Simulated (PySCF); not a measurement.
# Spin-Hamiltonian simulation

Molecule: Quadricyclane (SMILES C1[C@H]2[C@@H]3[C@H]2[C@@H]2[C@H]1[C@H]32).

Geometry:
```json
{"atom": "C1", "x (Å)": "-1.034", "y (Å)": "-0.980", "z (Å)": "-0.180"}
{"atom": "C2", "x (Å)": "0.464", "y (Å)": "-1.113", "z (Å)": "-0.064"}
{"atom": "C3", "x (Å)": "1.036", "y (Å)": "0.004", "z (Å)": "0.775"}
{"atom": "C4", "x (Å)": "1.156", "y (Å)": "0.052", "z (Å)": "-0.727"}
{"atom": "C5", "x (Å)": "0.082", "y (Å)": "1.156", "z (Å)": "-0.777"}
{"atom": "C6", "x (Å)": "-1.132", "y (Å)": "0.525", "z (Å)": "-0.138"}
{"atom": "C7", "x (Å)": "-0.039", "y (Å)": "1.107", "z (Å)": "0.724"}
{"atom": "H8", "x (Å)": "-1.420", "y (Å)": "-1.399", "z (Å)": "-1.123"}
{"atom": "H9", "x (Å)": "-1.564", "y (Å)": "-1.457", "z (Å)": "0.662"}
{"atom": "H10", "x (Å)": "0.959", "y (Å)": "-2.087", "z (Å)": "-0.055"}
{"atom": "H11", "x (Å)": "1.811", "y (Å)": "-0.123", "z (Å)": "1.532"}
{"atom": "H12", "x (Å)": "2.042", "y (Å)": "-0.030", "z (Å)": "-1.357"}
{"atom": "H13", "x (Å)": "0.053", "y (Å)": "2.013", "z (Å)": "-1.450"}
{"atom": "H14", "x (Å)": "-2.091", "y (Å)": "1.044", "z (Å)": "-0.199"}
{"atom": "H15", "x (Å)": "-0.179", "y (Å)": "1.919", "z (Å)": "1.438"}
```

Equivalent nuclei averaged, one computed conformer, no solvent model, no relativistic terms. Geometry: PBE0-D3(BJ)/def2-SVP; J couplings at B3LYP/pcJ-1 (without the spin–dipole term); NMR shieldings at PBE0/pcSseg-1/GIAO; PySCF.

Shifts are taken against calculated references (same method and geometry level): TMS for $^{1}$H (31.27 ppm).

The 8-spin Hamiltonian (Zeeman plus full scalar coupling among like nuclei) was diagonalised exactly; lines are Lorentzian, 0.7 Hz wide, and the maxima above 3 % are listed with the tallest set to 100.

Peak list at 600 MHz for the spins H8/H9/H10/H11/H12/H13/H14/H15:
Hz from δ = 0 (height): 1183.5 (39), 1182.0 (72), 1180.5 (40), 828.5 (4), 826.1 (21), 824.5 (94), 819.6 (100), 818.1 (23), 666.4 (10), 664.8 (15), 663.9 (12), 663.2 (12), 661.6 (18), 660.0 (28), 658.4 (18), 657.4 (13), 656.6 (11), 656.0 (11), 655.0 (14), 653.5 (9)

Question: Extract the chemical shifts and coupling constants behind this pattern (give the signs of the calculation).

Answer: 
Shifts (ppm): H8/H9 1.97, H10/H14 1.10, H11/H12/H13/H15 1.37.
Couplings (Hz): H8–H9: -11.4; H8–H10, H8–H14, H9–H10, H9–H14: 1.6; H8–H11, H8–H15, H9–H12, H9–H13: -0.3; H8–H12, H8–H13, H9–H11, H9–H15: -0.3; H10–H11, H10–H12, H13–H14, H14–H15: 5.5; H10–H13, H10–H15, H11–H14, H12–H14: -0.6; H10–H14: 1.1; H11–H12, H13–H15: 6.4; H11–H13, H12–H15: 1.6; H11–H15, H12–H13: 2.6.
These are the parameters used. A line list fixes at most the relative signs, and those only where coupling is strong; other parameter sets or atom labellings may fit too, and couplings well below the line width leave little trace. Those between chemically equivalent but magnetically inequivalent protons (AA′, BB′) do shape the pattern.

Unscaled 3J(H,H) at this level run about 10 % above measured values.

Wall-clock times with 15 atoms in the input: PBE0/pcSseg-1 NMR shielding, 28 s; B3LYP/pcJ-1 indirect spin-spin coupling, 79 s. They ran on one thread (processor not recorded). The times give a sense of scale, and aren't a controlled comparison.
